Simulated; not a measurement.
Trial structure: [BF3(CH3)]−, start shape: square pyramidal with the centre at the apex.

```xyz
8

B      0.0000     0.7224     0.6525
F      1.3535     0.7224     0.0213
F      0.0000     2.0760     0.0213
F     -1.3535     0.7224     0.0213
C      0.0000    -0.8135    -0.0638
H      0.0000    -1.5775     0.7137
H     -0.8898    -0.9261    -0.6831
H      0.8898    -0.9261    -0.6831
```
Charge -1, spin multiplicity 1.

### Question
Does this structure survive relaxation with PBE-D3(BJ)/def2-TZVPD, restricted, and what comes out?

### Answer
After 15 energy evaluations the energy has fallen by 797.5 kJ/mol and the intended bonds are there, in a shape that is tetrahedral. The end point (C3v): first-order saddle, 167i cm⁻¹. The lowest imaginary mode moves mainly H7, H8, H6. The symmetry of the start probably held the run here.
Pushed off the saddle, the structure relaxes by a further 6.94 kJ/mol and now the bonds are those of the previous point, in a shape that is tetrahedral (now against before: another conformation, F–B–C–H torsions 60° against 0/120°). The end point (C3v): minimum.

Final distances B1–F2 1.440 Å, B1–F3 1.440 Å, B1–F4 1.440 Å, B1–C5 1.632 Å; angles at B1 108, 108, 108, 111, 111, 111°.

Bonds are judged by distance (1.2 times the sum of covalent radii, 1.32 for bridging hydrogen, 1.5 where pieces are held stiffly; atoms across a flat four-ring of two O, N, S or halogen bridges, and doubly bridged s-block atoms, are not joined).
